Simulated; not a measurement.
Harmonic frequencies (cm⁻¹) at PBE0-D4/def2-TZVP from the program: 60, 93, 108, 157, 169, 267, 344, 371, 548, 555, 602, 714, 822, 876, 893, 941, 943, 1034, 1054, 1140, 1166, 1316, 1372, 1446, 1453, 1465, 1487, 1488, 1560, 2174, 2192, 2193, 3034, 3039, 3091, 3093, 3117, 3164, 3609.

Each molecule was computed in one conformer, which needn't be the lowest.

(1) Which molecule is it?
A. `CB(C)N[SiH3]`
B. `BN([SiH3])CC`
C. `CNB(C)[SiH3]`
D. `CB(N)C[SiH3]`

Answers

(1) C.

Wall-clock times of runs on species here: PBE0-D4/def2-TZVP vibrational analysis (4 runs), 4.3 to 7.2 min each. They ran on 4 threads of Arm Neoverse N1 (where recorded). Some shared hosts; development build.
